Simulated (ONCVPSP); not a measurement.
# PBE ONCV dataset for Np, scalar-relativistic all-electron reference.

| Item | Value |
| --- | --- |
| Element | Np (Z = 93) |
| Generator | ONCVPSP 4.0.1 |
| Type | optimised norm-conserving Vanderbilt (ONCV) |
| Functional | PBE |
| Relativity | scalar-relativistic |
| Frozen core | [Xe] 4f14 5d10 |
| Valence charge | 15 |
| Reference configuration | 5f4 6s2 6p6 6d1 7s1 (charge +1) |
| Partial waves | 6s+7s: rc 2.45 bohr, ncon 3, nbas 7, qcut 5.6 1/bohr, 2 projectors; 6p: rc 2.20 bohr, ncon 3, nbas 7, qcut 7.1 1/bohr, 2 projectors, debl 1.7 Ha; 6d: rc 2.75 bohr, ncon 4, nbas 8, qcut 3.7 1/bohr, 2 projectors, debl 3.7 Ha; 5f: rc 1.95 bohr, ncon 4, nbas 8, qcut 10 1/bohr, 2 projectors, debl 1.8 Ha |
| Local potential | polynomial inside 1.80 bohr (lpopt 5, dvloc0 -1 Ha) |
| Core correction | polynomial model core, fcfact 0.25 |

All-electron outer shells of the reference configuration (PBE, scalar-relativistic, ld1.x):

```
shell  level (eV)  outermost node (bohr)  outermost maximum (bohr)
   5d     -110.81                   0.42                      0.78
   6s      -56.13                   0.76                      1.32
   6p      -30.17                   0.87                      1.58
   5f      -10.42                   0.43                      1.02
   7s       -9.45                   1.70                      3.25
   6d       -7.90                   1.05                      2.29
```

Question: Does the generator finish with these settings?

Answer: Yes, a potential is produced and its reference levels are reproduced.

Question: Estimate the cutoffs (Ha) at which the residual kinetic energy of the hardest occupied pseudo-wave falls to 1 and 0.1 mHa per electron.

Answer: 35 Ha and 40 Ha.

Question: Does the potential have ghost states?

Answer: No bound ghost flagged; GHOST(+) flagged for s at 36.8 eV, p at 145.4 eV.

Question: Which valence shell sets the plane-wave cutoff?

Answer: 5f: 35 Ha for 1 mHa per electron, against 15 Ha for 6p.

Question: Tests: 5f4 6s2 6p6 6d1 7s2; 5f4 6s2 6p6 6d1 7s0; 5f4 6s2 6p6 6d0 7s0; 5f5 6s2 6p6 6d1 7s0. Which has the largest error in its energy relative to the reference configuration, and how large is it?

Answer: 5f5 6s2 6p6 6d1 7s0, with -31 meV (all-electron minus pseudo) on +0.50 eV.

Run time: the ONCVPSP run behind this took 7.7 s of wall time on one thread (processor not recorded).
